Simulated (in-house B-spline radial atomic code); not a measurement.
A calculation on Es²⁺ (with a hole in an inner shell): its settings, and results tabulated from the run. Level of theory: Dirac-Hartree-Fock, average of the jj configuration, Fermi nucleus of rms radius 5.85048 fm; calculated with a radial B-spline atomic code at the basis-set limit.

In the input, a minus or plus after the letter marks the j = l - 1/2 or j = l + 1/2 subshell.

Command:
```bash
python run_scf.py task.json out
```
Settings (nuclear radius in fm, mass in u):
```
Z                99
configuration    1s2 2s2 2p6 3s2 3p-2 3p+3 3d10 4s2 4p6 4d10 4f14 5s2 5p6 5d10 5f11 6s2 6p6 7s1
hamiltonian      dirac
method           hf
spin_polarised   False
nucleus          fermi
rms_radius       5.85048
atomic_mass      252.08298
speed_of_light   137.035999084
```

Output (hartree, bohr):
```
 radial grid: 80 intervals, B-splines of order 8, outer radius 60 bohr

 iter        energy (Eh)    residual
    1      -33738.595506    2.25e+00
    2      -33747.135240    7.05e-01
    3      -33757.454528    1.41e-01
    4      -33757.891750    4.58e-02
    5      -33757.945342    2.32e-02
    6      -33757.949094    2.39e-03
    7      -33757.949160    1.16e-03
    8      -33757.949209    4.55e-04
    9      -33757.949215    2.34e-05
   10      -33757.949215    2.02e-06
   11      -33757.949215    2.78e-07

 total energy                    -33757.94922
 kinetic                           43153.1779
 electron-nucleus                 -88712.3781
 electron-electron                 11801.2510

 first-order corrections (not in the total)
   Gaunt                            54.4589
   retardation                      -5.6496
   frequency dependence             -1.3719
   self-energy                      46.9180
   Uehling                         -13.2179
   Wichmann-Kroll                    0.7602
   recoil                            0.0403

 orbital      occ     eigenvalue          <r>       <r^2>       <1/r>       <r^4>       r_max    small
 1s1/2      2.000     -5131.3730    0.0122004 0.000211441     140.536 1.31408e-07    0.007067  1.51e-01
 2s1/2      2.000      -997.4175    0.0502753  0.00307057     36.1864  1.7087e-05     0.04322  3.63e-02
 2p1/2      2.000      -963.9403    0.0402853  0.00208046      36.167 9.55805e-06     0.03017  3.65e-02
 2p3/2      4.000      -759.3459    0.0515094  0.00323805     24.8118 2.07072e-05     0.04003  2.98e-02
 3s1/2      2.000      -262.8032     0.131095   0.0198445      13.079 0.000601157      0.1223  1.26e-02
 3p1/2      2.000      -247.8812     0.122627   0.0176898     12.9885 0.000502859      0.1128  1.26e-02
 3p3/2      3.000      -199.3053     0.142964   0.0238298      9.9592 0.000900884      0.1321  1.06e-02
 3d3/2      4.000      -175.6855     0.122402   0.0175854     9.86631 0.000544853      0.1009  1.05e-02
 3d5/2      6.000      -166.0967     0.128109   0.0191386      9.3108  0.00063483      0.1059  1.01e-02
 4s1/2      2.000       -72.7389     0.282113   0.0899825     5.62387   0.0115642      0.2707  4.74e-03
 4p1/2      2.000       -65.6185     0.279076   0.0887835     5.51947   0.0115148      0.2659  4.65e-03
 4p3/2      4.000       -52.1150     0.315471    0.113259     4.53967   0.0186571      0.3018  4.00e-03
 4d3/2      4.000       -40.9158     0.309177     0.11011     4.34055   0.0185374      0.2879  3.72e-03
 4d5/2      6.000       -38.4705     0.319939    0.117671     4.14191   0.0210897       0.298  3.55e-03
 4f5/2      6.000       -23.6716     0.301633    0.105571     3.90803   0.0192479       0.248  3.21e-03
 4f7/2      8.000       -22.9590     0.306964    0.109181     3.83089    0.020512      0.2526  3.13e-03
 5s1/2      2.000       -17.9163     0.576939    0.372048     2.52651    0.193318      0.5515  1.60e-03
 5p1/2      2.000       -14.8879      0.59456    0.396969     2.41738    0.224183      0.5627  1.50e-03
 5p3/2      4.000       -11.4208     0.671023     0.50543     2.04459     0.36433      0.6327  1.25e-03
 5d3/2      4.000        -6.8877     0.733834    0.611758     1.82391    0.565069      0.6688  1.03e-03
 5d5/2      6.000        -6.3494      0.76084    0.657441     1.74433    0.653761      0.6916  9.63e-04
 5f5/2      4.714        -1.3289      1.02711     1.26606      1.2818     3.15014      0.8082  5.55e-04
 5f7/2      6.286        -1.2449      1.05861     1.34982      1.2442     3.64163      0.8252  5.27e-04
 6s1/2      2.000        -3.3260      1.27428     1.81698     1.05605     4.77861       1.162  3.90e-04
 6p1/2      2.000        -2.3162      1.39739      2.1965    0.953551     7.16805        1.25  3.25e-04
 6p3/2      4.000        -1.7116      1.64477     3.04525    0.784423     13.9317        1.45  2.32e-04
 7s1/2      1.000        -0.7238       3.2679     11.8704    0.382609     201.528       2.938  5.65e-05
```

Run time, properties included: 1.8 s on 1 thread of Arm Neoverse V2, with other jobs on the host.

For the Dirac Hamiltonian the kinetic term is c α·p + (β - 1)c².
